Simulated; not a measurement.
All-electron atom: neutral oganesson in [Rn] 5f14 6d10 7s1 7p6 7d1 (a chosen configuration; the ground configuration is not known). All-electron calculation, scalar-relativistic Kohn-Sham, PW91, spin-polarised, spherical densities, finite nucleus; open shells are filled with parallel spins first (spin-orbit coupling, left out, can overturn this in heavy ions); Fermi nuclear charge, rms radius 6.14 fm (estimated from 0.836 A^(1/3) + 0.57 fm). Program: a radial shooting solver on a logarithmic mesh with Libxc functionals.

Unscreened Slater integrals over Kohn-Sham orbitals (hartree). They are taken over the spin-up orbitals.

| integral | value |
|---|---|
| F0(7d,7d) | 0.13229 |
| F2(7d,7d) | 0.062720 |
| F4(7d,7d) | 0.039432 |
| F0(7d,7p) | 0.17745 |
| F2(7d,7p) | 0.055034 |
| G1(7d,7p) | 0.042555 |
| G3(7d,7p) | 0.026529 |
| F0(7d,7s) | 0.18188 |
| G2(7d,7s) | 0.0078897 |
| F0(7d,6d) | 0.18405 |
| F2(7d,6d) | 0.022971 |
| F4(7d,6d) | 0.0078273 |
| G0(7d,6d) | 0.0029998 |
| G2(7d,6d) | 0.0039790 |
| G4(7d,6d) | 0.0033776 |
| F0(7p,7p) | 0.35726 |
| F2(7p,7p) | 0.19573 |
| F0(7p,7s) | 0.40887 |
| G1(7p,7s) | 0.19788 |
| F0(7p,6d) | 0.43334 |
| F2(7p,6d) | 0.15415 |
| G1(7p,6d) | 0.058925 |
| G3(7p,6d) | 0.050435 |
| F0(7s,7s) | 0.51031 |
| F0(7s,6d) | 0.57333 |
| G2(7s,6d) | 0.18807 |
| F0(6d,6d) | 0.69706 |
| F2(6d,6d) | 0.37750 |
| F4(6d,6d) | 0.25759 |

Derived for the open shells (J is the average intra-shell exchange parameter used in DFT+U). 7d: Racah B = F2/49 - 5 F4/441 = 0.0008329 hartree, C = 35 F4/441 = 0.003130 hartree, C/B = 3.76, F4/F2 = 0.629, J = (F2 + F4)/14 = 0.007297 hartree.

Timing: the calculation behind this needed 0.56 s (wall time) on one thread (processor not recorded).
